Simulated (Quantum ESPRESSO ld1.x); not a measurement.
Question: All-electron atom: the americium ion Am70+ in [Ar] 3d7 (the NIST ground configuration). All-electron calculation, scalar-relativistic Kohn-Sham, LDA (Slater exchange, VWN5 correlation), spin-polarised, spherical densities, point nucleus; open shells are filled with parallel spins first. Program: ld1.x of Quantum ESPRESSO 7.5. Some entries of the table are withheld. Estimate them.

orbital,occ.,eigenvalue (hartree),r(max) (bohr),<r^2> (bohr^2)
1s up,1,-4803.73,0.0076,0.0002382
1s down,1,-4803.70,0.0076,0.0002382
2s up,1,-1058.60,0.046,0.003521
2s down,1,-1057.96,0.046,0.003518
2p up,3,-902.125,0.039,0.003198
2p down,3,-901.556,0.039,0.003194
3s up,1,-393.267,0.128,0.02134
3s down,1,-392.478,0.128,0.02137
3p up,3,-349.236,(1),0.02269
3p down,3,-348.478,(2),0.02274
3d up,5,-316.526,0.105,0.01841
3d down,2,-315.600,0.106,0.01846

Answer: 
(1) 3p up r(max) (bohr): 0.131
(2) 3p down r(max) (bohr): 0.131

Time and hardware: the calculation behind this took 0.74 s on one thread (processor not recorded).
